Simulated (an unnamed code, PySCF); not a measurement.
This triplet is an excited state, 1.59 eV above the relaxed singlet at the level B3LYP/cc-pVTZ // PBE0-D3(BJ)/def2-TZVP (unnamed code).

Cartesian coordinates (Å):
```xyz
7

C     -0.8085     0.5990    -0.1809
C     -0.3178    -0.6046     0.1647
Si     1.4205    -1.1077    -0.0060
Cl     2.7293     0.2660    -0.7846
H     -1.8609     0.8283    -0.0496
H     -0.1837     1.3801    -0.5987
H     -0.9788    -1.3612     0.5812
```
Charge 0, spin multiplicity 3.

What is the computed total energy, dipole moment and highest occupied spin orbital (PBE0-D3(BJ)/def2-TZVP (PySCF))?


```yaml
total_energy: -827.3282 Ha
dipole_moment: 1.22 D
highest_occupied_spin_orbital: -5.11 eV
```
